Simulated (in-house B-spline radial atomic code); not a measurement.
Orbital energies and mean radii along the 20-electron series, configuration 1s2 2s2 2p6 3s2 3p6 3d3/2(2). The effective charge is n√(-2ε), a non-relativistic measure. Computed with a B-spline radial code for spherical atoms: Dirac-Hartree-Fock, jj configuration that fills j = l - 1/2 first, finite nuclei.

For ions that NIST doesn't list, the configuration is carried over from the isoelectronic series.

| ion | Z | energy of 1s1/2 (Eh) | mean radius of 1s1/2 (bohr) | energy of 3p3/2 (Eh) | mean radius of 3p3/2 (bohr) | energy of 2p1/2 (Eh) | mean radius of 2p1/2 (bohr) | energy of 3p1/2 (Eh) | mean radius of 3p1/2 (bohr) | effective charge of 1s1/2 |
| --- | --- | --- | --- | --- | --- | --- | --- | --- | --- | --- |
| Hs88+ | 108 | -6718.33 | 0.010516 | -508.17 | 0.12034 | -1549.86 | 0.033711 | -596.8 | 0.10095 | 115.92 |
| Mt89+ | 109 | -6883.11 | 0.01034 | -519.52 | 0.11898 | -1592.85 | 0.033046 | -612.85 | 0.099304 | 117.33 |
| Ds90+ | 110 | -7051.7 | 0.010165 | -531.01 | 0.11765 | -1637.03 | 0.032387 | -629.28 | 0.09768 | 118.76 |
| Rg91+ | 111 | -7224.41 | 0.0099917 | -542.64 | 0.11634 | -1682.46 | 0.031732 | -646.12 | 0.096073 | 120.2 |
| Cn92+ | 112 | -7400.89 | 0.0098203 | -554.4 | 0.11506 | -1729.19 | 0.031084 | -663.37 | 0.094485 | 121.66 |

**Question.** How does the screening of 1s1/2 change?

**Answer.** Z less the effective charge goes from -7.92 at Z = 108 to -9.66 at Z = 112.

Cost: 5 timed runs behind this needed 0.18 to 0.29 s of wall time each (median 0.28 s), on one thread (processor not recorded).
